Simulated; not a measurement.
A set of 12 reactions (ligand exchange), with CCSD(T)/CBS values in kJ/mol:

| reaction | ΔE |
| --- | --- |
| `C[SiH](C)[AlH][NH2]` + `[NH2][GaH2]` → `C[SiH](C)[NH][GaH2]` + `[NH2][AlH2]` | -70.1 |
| `[AlH2][CH]([AlH2])[GeH3]` + `N=CS` → `[AlH2]/[N]=C\S` + `[AlH2][CH2][GeH3]` | -54.9 |
| `[NH2][GeH2][Cl]` + `S[SiH2]Cl` → `Cl[SiH2][S][GeH2][Cl]` + NH₃ | -41.8 |
| `C[S][In]([F])[F]` + `O[SiH3]` → `[F][In]([F])[O][SiH3]` + CH₃SH | 56.1 |
| `[OH][GeH2][NH][SiH](O)O` + `[OH][GeH2][OH]` → `[OH][GeH2][O][SiH](O)O` + `[NH2][GeH2][OH]` | -45.3 |
| `B[Si](B)(C)[SiH3]` + `O[SiH2][GeH3]` → `BO[SiH2][GeH3]` + `B[SiH](C)[SiH3]` | -120.9 |
| `CB(N)S` + `O[SiH3]` → `CB(N)O[SiH3]` + H₂S | -56.3 |
| `OCCBF` + `B[SiH2]O` → `B[SiH2]OBF` + `CCO` | -144.7 |
| `C=C=C[O][InH][CH3]` + CH₃OH → `C[O][InH][CH3]` + `C=C=CO` | 29.4 |
| `[CH3][GeH]([SiH3])[Cl]` + PH₃ → `[CH3][GeH]([SiH3])[PH2]` + HCl | 49.5 |
| `BO[SiH2]C` + HBr → `BO[SiH2]Br` + CH₄ | -99.9 |
| `N[SiH2][SiH2][SeH]` + HBr → `[SeH][SiH2]Br` + `N[SiH3]` | -91.8 |

Computed with an electronic-structure code on PBE0-D4/def2-TZVP structures; ΔE is electronic, products minus reactants. CCSD(T)/CBS is the MP2 limit (def2-TZVPP, def2-QZVPP) plus CCSD(T) − MP2 in def2-TZVPP, frozen cores. This one scheme is used for every species. DFT in def2-TZVPP. B3LYP here is the variant with VWN-RPA as its local correlation; programs differ in this. def2 core potentials past Kr. For Br, Ga, Ge, In, Se outer-core shells are correlated without core-valence functions, which leaves a few kJ/mol of doubt a bond. Scalar relativity is left out up to krypton. One conformer a species, not always the lowest. Close contacts that the SMILES don't draw, and that count in the energies: H···B 1.31 Å in `B[Si](B)(C)[SiH3]`.

Question: Give the mean, mean absolute and largest difference (level minus CCSD(T)/CBS, kJ/mol) for: r2SCAN-D4, PBE0-D4, B3LYP-D4, ωB97X-V, B2PLYP, r2SCAN, B3LYP, HF/def2-TZVPP, MP2/def2-TZVPP, CCSD(T)/def2-TZVPP, HF/def2-QZVPP, MP2/def2-QZVPP, MP2/CBS(def2), CCSD/CBS(def2). (Best estimate.)

Answer: The calculation gave: 
```tsv
level	mean	mean absolute	largest
r2SCAN-D4	3.4	5.5	30.8
PBE0-D4	6.2	8.2	34.9
B3LYP-D4	-2.7	5.9	-16.4
ωB97X-V	-0.1	3.9	-11.4
B2PLYP	-2.9	5.8	-15.8
r2SCAN	3.4	5.9	30.1
B3LYP	-3.1	9.3	-23.0
HF/def2-TZVPP	-18.6	25.9	-144.4
MP2/def2-TZVPP	0.0	3.8	13.4
CCSD(T)/def2-TZVPP	-0.1	2.5	-5.7
HF/def2-QZVPP	-19.3	26.7	-145.2
MP2/def2-QZVPP	-0.1	4.8	16.4
MP2/CBS(def2)	0.2	5.7	19.1
CCSD/CBS(def2)	-2.7	3.8	-21.6
```

The largest T1 diagnostic in the set is 0.017, for `[F][In]([F])[O][SiH3]` (customary mark 0.02).

CCSD(T)/CBS is a level of theory with its own doubt, and the functionals carry their triple-zeta basis error, so these figures describe this set and don't rank the functionals.

Wall times of runs on species here (2 to 15 atoms): PBE0-D4/def2-TZVPP single point (46 runs), 0.2 to 15 s each on 2 to 4 threads, plus one NVIDIA H100 GPU for 5 of the runs; wB97X-V/def2-TZVPP single point (46 runs), 0.45 to 14 s each on 2 to 4 threads, plus one NVIDIA H100 GPU for 5 of the runs; MP2/def2-QZVPP single point (34 runs), 4.3 to 43 s each on 2 to 4 threads, plus one NVIDIA H100 GPU for 5 of the runs; PBE0-D4/def2-TZVP vibrational analysis (37 runs), 1.5 s to 4.5 min each on 2 to 4 threads, plus one NVIDIA H100 GPU for 2 of the runs. They ran on various AMD EPYC, Arm Neoverse and Intel Xeon processors (where recorded). Some hosts and some GPUs were shared with other jobs. The program was a development build.
